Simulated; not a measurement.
## Molecular dynamics of F2GeH2

input.yaml

```yaml
crystal:
  periodic: [false, false, false]
  atoms:
    - { symbol: Ge, position_ang: [0.239217, -0.090126, -0.338379] }
    - { symbol: F, position_ang: [0.941728, 0.015382, 1.539306] }
    - { symbol: H, position_ang: [1.660417, 0.070123, 0.453043] }
    - { symbol: F, position_ang: [-0.75989, 1.337707, -0.466663] }
    - { symbol: H, position_ang: [-0.826772, -1.226986, -0.299407] }
basis:
  gaussian: { orbitals: def2-SVP }
hamiltonian:
  xc: b3lyp
md:
  timestep: 0.5
  n_steps: 200
  ensemble: nve
  temperature: 100.0
  initial_velocities: maxwell_boltzmann
  seed: 11309
```

Command:

```bash
$ dft run input.yaml --threads 1 --pin off --max-ram 2048MiB --backend cpu --events-out ev --progress --plain --runs-dir out
```

It starts at the highest image of a converged band. Of that band: Neighbouring images differ by up to 1.7 eV, so the band resolves the path poorly. A vibrational analysis at the climbing image gives one clearly imaginary mode, 1301i cm⁻¹: a first-order saddle point.

Output, in part (one step line in 7, the closing report, with atoms numbered from 0):

```
md step     0: t =     0.00 fs  T =   100.0 K  F+E_penalty+E_count = -61973.45165838 eV  E_kin = 0.038778 eV  conserved = -61973.41288038 eV  (24 SCF iters)
md step     7: t =     3.50 fs  T =    49.1 K  F+E_penalty+E_count = -61973.43172531 eV  E_kin = 0.019057 eV  conserved = -61973.41266835 eV  (25 SCF iters)
md step    14: t =     7.00 fs  T =   143.4 K  F+E_penalty+E_count = -61973.46835868 eV  E_kin = 0.055617 eV  conserved = -61973.41274175 eV  (28 SCF iters)
md step    21: t =    10.50 fs  T =   433.9 K  F+E_penalty+E_count = -61973.58072517 eV  E_kin = 0.168261 eV  conserved = -61973.41246382 eV  (27 SCF iters)
md step    28: t =    14.00 fs  T =   974.7 K  F+E_penalty+E_count = -61973.79150153 eV  E_kin = 0.377973 eV  conserved = -61973.41352887 eV  (26 SCF iters)
md step    35: t =    17.50 fs  T =  1587.0 K  F+E_penalty+E_count = -61974.03027544 eV  E_kin = 0.615405 eV  conserved = -61973.41487080 eV  (26 SCF iters)
md step    42: t =    21.00 fs  T =  1740.2 K  F+E_penalty+E_count = -61974.08773534 eV  E_kin = 0.674822 eV  conserved = -61973.41291335 eV  (26 SCF iters)
md step    49: t =    24.50 fs  T =  2038.0 K  F+E_penalty+E_count = -61974.20161416 eV  E_kin = 0.790294 eV  conserved = -61973.41132042 eV  (26 SCF iters)
md step    56: t =    28.00 fs  T =  1962.3 K  F+E_penalty+E_count = -61974.17302548 eV  E_kin = 0.760941 eV  conserved = -61973.41208492 eV  (26 SCF iters)
md step    63: t =    31.50 fs  T =  2248.9 K  F+E_penalty+E_count = -61974.28744845 eV  E_kin = 0.872083 eV  conserved = -61973.41536529 eV  (26 SCF iters)
md step    70: t =    35.00 fs  T =  2214.7 K  F+E_penalty+E_count = -61974.27395399 eV  E_kin = 0.858804 eV  conserved = -61973.41514958 eV  (29 SCF iters)
md step    77: t =    38.50 fs  T =  2027.9 K  F+E_penalty+E_count = -61974.20032413 eV  E_kin = 0.786386 eV  conserved = -61973.41393814 eV  (30 SCF iters)
md step    84: t =    42.00 fs  T =  1926.1 K  F+E_penalty+E_count = -61974.16043927 eV  E_kin = 0.746918 eV  conserved = -61973.41352110 eV  (29 SCF iters)
md step    91: t =    45.50 fs  T =  1750.9 K  F+E_penalty+E_count = -61974.09066276 eV  E_kin = 0.678969 eV  conserved = -61973.41169368 eV  (29 SCF iters)
md step    98: t =    49.00 fs  T =  1914.0 K  F+E_penalty+E_count = -61974.15410912 eV  E_kin = 0.742201 eV  conserved = -61973.41190849 eV  (28 SCF iters)
md step   105: t =    52.50 fs  T =  2034.7 K  F+E_penalty+E_count = -61974.20217488 eV  E_kin = 0.789009 eV  conserved = -61973.41316559 eV  (29 SCF iters)
md step   112: t =    56.00 fs  T =  2263.8 K  F+E_penalty+E_count = -61974.29368264 eV  E_kin = 0.877845 eV  conserved = -61973.41583743 eV  (25 SCF iters)
md step   119: t =    59.50 fs  T =  2288.9 K  F+E_penalty+E_count = -61974.30355468 eV  E_kin = 0.887577 eV  conserved = -61973.41597793 eV  (28 SCF iters)
md step   126: t =    63.00 fs  T =  2044.8 K  F+E_penalty+E_count = -61974.20562821 eV  E_kin = 0.792920 eV  conserved = -61973.41270817 eV  (29 SCF iters)
md step   133: t =    66.50 fs  T =  2046.2 K  F+E_penalty+E_count = -61974.20461872 eV  E_kin = 0.793493 eV  conserved = -61973.41112538 eV  (28 SCF iters)
md step   140: t =    70.00 fs  T =  1906.5 K  F+E_penalty+E_count = -61974.15121387 eV  E_kin = 0.739320 eV  conserved = -61973.41189409 eV  (29 SCF iters)
md step   147: t =    73.50 fs  T =  2139.3 K  F+E_penalty+E_count = -61974.24447615 eV  E_kin = 0.829583 eV  conserved = -61973.41489315 eV  (29 SCF iters)
md step   154: t =    77.00 fs  T =  2002.7 K  F+E_penalty+E_count = -61974.19124309 eV  E_kin = 0.776589 eV  conserved = -61973.41465442 eV  (29 SCF iters)
md step   161: t =    80.50 fs  T =  1853.5 K  F+E_penalty+E_count = -61974.13326450 eV  E_kin = 0.718745 eV  conserved = -61973.41451949 eV  (29 SCF iters)
md step   168: t =    84.00 fs  T =  1665.6 K  F+E_penalty+E_count = -61974.06031669 eV  E_kin = 0.645869 eV  conserved = -61973.41444779 eV  (26 SCF iters)
md step   175: t =    87.50 fs  T =  1366.7 K  F+E_penalty+E_count = -61973.94176447 eV  E_kin = 0.529997 eV  conserved = -61973.41176782 eV  (27 SCF iters)
md step   182: t =    91.00 fs  T =  1373.2 K  F+E_penalty+E_count = -61973.94342932 eV  E_kin = 0.532499 eV  conserved = -61973.41093068 eV  (27 SCF iters)
md step   189: t =    94.50 fs  T =  1413.6 K  F+E_penalty+E_count = -61973.96066813 eV  E_kin = 0.548184 eV  conserved = -61973.41248440 eV  (26 SCF iters)
md step   196: t =    98.00 fs  T =  1654.8 K  F+E_penalty+E_count = -61974.05774096 eV  E_kin = 0.641695 eV  conserved = -61973.41604624 eV  (29 SCF iters)
md step   200: t =   100.00 fs  T =  1420.1 K  F+E_penalty+E_count = -61973.96254673 eV  E_kin = 0.550698 eV  conserved = -61973.41184904 eV  (25 SCF iters)
Total energy: -61973.96274179 eV, -2277.5011233001 hartree
Atom 0 at     0.072507    -0.163208    -0.785978 Å, force    -0.022276     0.032702    -0.038367 eV/Å
Atom 1 at     1.561599     0.255910     2.934294 Å, force     2.806082    -1.206930     2.500557 eV/Å
Atom 2 at     0.949115     0.499471     2.367515 Å, force    -2.861084     1.283931    -2.528806 eV/Å
Atom 3 at    -0.683935     1.350006    -0.234877 Å, force     0.024283    -0.384914     0.033999 eV/Å
Atom 4 at    -1.218105    -1.155681    -0.623597 Å, force     0.052994     0.275211     0.032617 eV/Å
Dipole moment:    -0.074873    -0.212976    -0.391227 e Å
```

All steps were run. The conserved energy stayed within 0.64 meV per atom of its start (net change 0.21 meV per atom), so the integration is sound. The kinetic energy rose, since the run started high on the potential surface and went downhill. It ends in pieces (FGeH + FH), so much of that is their flight and rotation, not heat. A run of 0.1 ps of so small a system gives no equilibrium averages. The orbitals stay closed-shell, which can raise the energy where a bond breaks towards radicals; this wasn't checked here.

Between its relaxed ends the band would form F2–H3 and break Ge1–F2, Ge1–H3. These pairs go: F2–H3 1.30 → 0.87 Å, Ge1–F2 2.01 → 4.03 Å, Ge1–H3 1.63 → 3.34 Å. In the last frame they stand as after the step (other bonds may differ from the relaxed reactants and products). It ends as FGeH + FH. Pairs count as bonded within 1.25 times the sum of covalent radii (0.12 Å more for H–H).

Last frame:

```xyz
5
Properties=species:S:1:pos:R:3
Ge 0.072 -0.163 -0.786
F 1.562 0.256 2.934
H 0.949 0.499 2.368
F -0.684 1.350 -0.235
H -1.218 -1.156 -0.624
```

Time of the run: 6.1 min on 1 thread of Arm Neoverse V2 (shared host), peak memory 0.13 GiB.
